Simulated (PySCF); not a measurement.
From a computed spectrum to the compound

A species of 9 atoms with charge 2 has these harmonic modes (PBE0, small Gaussian bases with core potentials, PySCF 2.14.0):

| cm⁻¹ | km/mol | symmetry |
| --- | --- | --- |
| 165 | 29.4 | b1 |
| 266 | 0.0 | a2 |
| 294 | 7.3 | a1 |
| 382 | 8.1 | b2 |
| 424 | 55.3 | b1 |
| 496 | 33.2 | b2 |
| 540 | 43.4 | a1 |
| 842 | 14.8 | b1 |
| 903 | 8.2 | a1 |
| 1034 | 3.8 | b1 |
| 1051 | 0.0 | a2 |
| 1062 | 36.0 | a1 |
| 1130 | 20.6 | b2 |
| 1248 | 172.0 | b2 |
| 1361 | 303.7 | a1 |
| 1406 | 8.5 | b2 |
| 1574 | 372.2 | b2 |
| 1610 | 285.3 | a1 |
| 3185 | 0.6 | a1 |
| 3186 | 34.7 | b2 |
| 3245 | 63.3 | a1 |

Question: Which species is it, and in which structure?

Answer: [Dy(mal)]2+ (singlet in the valence; each metal's 4f electrons, 9 of them, lie in its core potential, out of spins and levels):
```xyz
9

Dy    0.0000    0.0000   -0.7393
O     1.2971    0.0000    0.8371
O    -1.2971    0.0000    0.8371
C     1.2168    0.0000    2.1376
C    -1.2168    0.0000    2.1376
C     0.0000    0.0000    2.8147
H     2.1766    0.0000    2.6768
H    -2.1766    0.0000    2.6768
H     0.0000    0.0000    3.9075
```
Ideal gas at 298.15 K and 1 bar: S = 342.7 J/(mol K), Cp = 89.6 J/(mol K), H − H(0 K) = 17.3 kJ/mol (rigid rotor, harmonic modes, spin degeneracy alone, that of the 4f electrons in the core included). An lcecp potential fixes the number of 4f electrons, so in runs with it no electron can move into or out of that shell.
 This is one of several that fit.

Timing: the PySCF run behind this (9 atoms in its input) took 2.4 min on 2 threads of Arm Neoverse V1. The host was shared with other jobs, which can slow a run.
